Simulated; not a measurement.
Relative stability

Two isomers of C2HBCl, doublet, relaxed at PBE0-D4/def2-TZVP (vibrations not checked).

A:

```
5
angstrom
C 0.8087 -0.0909 0.7802
C -0.3217 -0.0986 0.3395
B -1.7439 -0.1261 -0.0359
Cl -2.5235 -0.0120 -1.5514
H 1.8042 -0.0834 1.1611
```

B:

| atom | x (Å) | y (Å) | z (Å) |
| --- | --- | --- | --- |
| Cl1 | -0.2366 | -1.4233 | 1.8362 |
| C2 | -0.9624 | 0.2578 | -0.6884 |
| B3 | -0.3156 | -0.4207 | 0.4558 |
| C4 | 0.3330 | 0.4904 | -0.5436 |
| H5 | 1.2134 | 0.9972 | -0.9156 |

Basis: def2-TZVPP; cores frozen in the correlated methods; orbitals are unrestricted. B3LYP uses VWN-RPA correlation.

(1) Which structure is lower at CCSD(T), and by how much? (To be estimated.)

(2) Do the other methods give the same order? (A judgement: the text doesn't fix the answer.)

The T1 diagnostic stays at or below 0.030. ⟨S²⟩ of the unrestricted Hartree–Fock references: 0.77 to 0.87 (a pure state has 0.75). The unrestricted reference is spin-contaminated, which hurts MP2 most.

Results:

(1) The calculation gives: B, by 0.066 eV (electronic energy, against the other). By their contacts, A is C₂HBCl ([CH][C][B][Cl]) and B is C₂HBCl ([Cl][B]1[C][CH]1).

(2) By the calculation: Not all: HF gives the other order.

| method | E(B) − E(A) (eV) |
| --- | --- |
| PBE-D4 | -0.129 |
| r2SCAN-D4 | -0.104 |
| PBE0-D4 | -0.207 |
| B3LYP-D4 | -0.011 |
| wB97M-V | -0.207 |
| HF | 0.062 |
| MP2 | -0.191 |
| CCSD | -0.052 |
| CCSD(T) | -0.066 |

Labels in which every atom is bracketed show which atoms are joined, not bond orders.

Wall time of the runs with 5 atoms in the input: PBE-D4/def2-TZVPP (2 runs), 2.5 to 3.1 s each; PBE0-D4/def2-TZVPP (2 runs), 3.5 to 3.6 s each; B3LYP-D4/def2-TZVPP (2 runs), 3.5 to 4 s each; r2SCAN-D4/def2-TZVPP (2 runs), 7 to 8.5 s each; wB97M-V/def2-TZVPP (2 runs), 11 s each; CCSD(T)/def2-TZVPP (2 runs), 32 to 63 s each. They ran on 2 threads of Arm Neoverse V1. Each time covers all that its run computed. The hosts were shared with other jobs. The program was a development build.
